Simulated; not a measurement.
Results at the PBE0-D4/def2-TZVP geometry: HOMO–LUMO gap (ωB97M-V/def2-TZVPP) 12.43 eV; HOMO–LUMO gap (PBE0/def2-TZVPP) 8.09 eV; LUMO energy (B3LYP/def2-TZVPP) -0.29 eV.

Each molecule was computed in one conformer, which needn't be the lowest.

Which molecule gave them?
A. `C[CH]([AlH2])[AlH][SiH3]`
B. `C=[N][Al]([CH3])[SeH]`
C. `CBO[SiH](N)F`
D. `C[SiH2]OB(N)F`

C. The others give `C[SiH2]OB(N)F`: 12.34, 8.59, 0.32; `C=[N][Al]([CH3])[SeH]`: 9.94, 5.53, -1.25; `C[CH]([AlH2])[AlH][SiH3]`: 8.66, 5.03, -2.22.

B3LYP here is the variant with VWN-RPA as its local correlation; programs differ in this.

Wall times of runs on species here: PBE0-D4/def2-TZVP relaxation (4 runs), 27 s to 2.2 min each. They ran on 2 to 4 threads of various AMD EPYC, Arm Neoverse and Intel Xeon processors, plus one NVIDIA H100 GPU for 2 of the runs. Shared hosts and GPUs; development build.
